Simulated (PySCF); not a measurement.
Magnetic shielding above rings: a mixed set.

NICS = −σ at a ghost point: NICS(0) at the centroid of the ring atoms, NICS(1) 1 Å to either side along the normal of their mean plane, zz for the tensor component along that normal. Level: GIAO PBE0/pcSseg-1 (PySCF, non-relativistic, gas phase) on the GFN2-xTB geometries, one conformer each. Atom numbers follow the mapped SMILES.

**Question.** Order these rings by mean NICS(1)zz, lowest (most negative) first (ppm).
A. ring C5–O6–C7–O8–C9–S10 in `[CH3:1][CH2:2][C@@H:3]1[CH2:4][C@@H:5]2[O:6][C@H:7]1[O:8][CH2:9][S:10]2`
B. ring C2–C3–C4–C5–C6–C7–C9 in `[F:1][C@@H:2]1[CH2:3][CH2:4][CH2:5][CH2:6][C@@H:7]([F:8])[CH2:9]1`
C. ring C3–C4–O5 in `[Cl:1][CH2:2][C@@H:3]1[CH2:4][O:5]1`
D. ring C2–C3–C4–C5–C6–C8 in `[CH2+:1][c:2]1[cH:3][cH:4][cH:5][c:6]([CH3:7])[cH:8]1` (charge +1)
E. ring C2–C3–S4–C5–C10 in `[CH3:1][C@@H:2]1[CH2:3][S:4][C@@:5]([CH3:6])([C:7](=[O:8])[OH:9])[CH2:10]1`
F. ring C7–C8–C9–C10 in `[CH3:1][S:2](=[O:3])(=[O:4])/[CH:5]=[CH:6]\[CH:7]1[CH2:8][CH2:9][CH2:10]1`
G. ring C3–C4–C8–O10–C11 in `[CH3:1][O:2][C:3]1=[C:4]([CH:5]2[CH2:6][CH2:7]2)[C:8](=[O:9])[O:10][C:11]1=[O:12]`

**Answer.** C (-21.4), D (-14.8), E (-2.4), G (-0.3), A (1.8), B (3.7), F (4.9).

| SMILES | ring | NICS(0) | NICS(1) | NICS(1)zz | HOMA | rms pucker (Å) | ring atoms with four or more neighbours |
| --- | --- | --- | --- | --- | --- | --- | --- |
| ClC[C@@H]1CO1 | 3-membered ring with O; formal bonds all single | -46.6 | -6.1 | -21.4 | – | 0.00 | 2 |
| [CH2+]c1cccc(C)c1 | 6-membered carbocycle; formal bonds all aromatic | -1.7 | -7.1 | -14.8 | 0.74 | 0.00 | 0 |
| C[C@@H]1CS[C@@](C)(C(=O)O)C1 | 5-membered ring with S; formal bonds all single | -8.0 | -3.9 | -2.4 | – | 0.19 | 4 |
| COC1=C(C2CC2)C(=O)OC1=O | 5-membered ring with O; formal bonds 1 double, 4 single | -2.4 | -3.5 | -0.3 | -0.72 | 0.00 | 0 |
| CC[C@@H]1C[C@@H]2O[C@H]1OCS2 | 6-membered ring with 2 O and S; formal bonds all single | -3.3 | -2.7 | 1.8 | – | 0.27 | 3 |
| F[C@@H]1CCCC[C@@H](F)C1 | 7-membered carbocycle; formal bonds all single | -4.2 | -3.1 | 3.7 | – | 0.32 | 7 |
| CS(=O)(=O)/C=C\C1CCC1 | 4-membered carbocycle; formal bonds all single | 0.5 | 0.0 | 4.9 | – | 0.08 | 4 |

NICS(0) gives another order. The isotropic NICS(1) gives another order. HOMA uses Krygowski's 1993 parameters; it is left out where a ring has a four-coordinate atom, a triple bond, no multiple bond or a kind of bond without parameters. NICS(1) and NICS(1)zz are means over the two faces.

Timing: 7 timed runs behind this (PBE0/pcSseg-1 NMR shielding; inputs of 10 to 22 atoms) took 6.4 to 64 s of wall time each (median 54 s), on one thread of various Arm Neoverse and Intel Xeon processors (where recorded). Some machines were shared, so the times are rough.
